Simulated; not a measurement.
Cartesian coordinates in Å:
```
B 1.624 -0.320 1.079
C 0.615 -0.294 -0.090
C -0.499 0.471 -0.040
B -1.657 0.269 -1.042
H 1.655 0.606 1.838
H 2.349 -1.254 1.258
H 0.712 -0.974 -0.937
H -0.594 1.154 0.806
H -2.776 0.598 -0.778
H -1.428 -0.255 -2.093
```

Total charge 0; spin multiplicity 1.

List the CAM-B3LYP/def2-TZVPP orbital energies in eV. (An estimate is asked.)

The calculation gave: Occupied: -279.05, -279.03, -185.80, -185.80, -23.44, -18.37, -16.16, -15.39, -13.19, -12.73, -11.18, -11.02, -10.43, -9.84. Lowest empty: -1.97, 0.41, 2.05, 2.13, 2.37, 3.01, 3.15, 3.62.
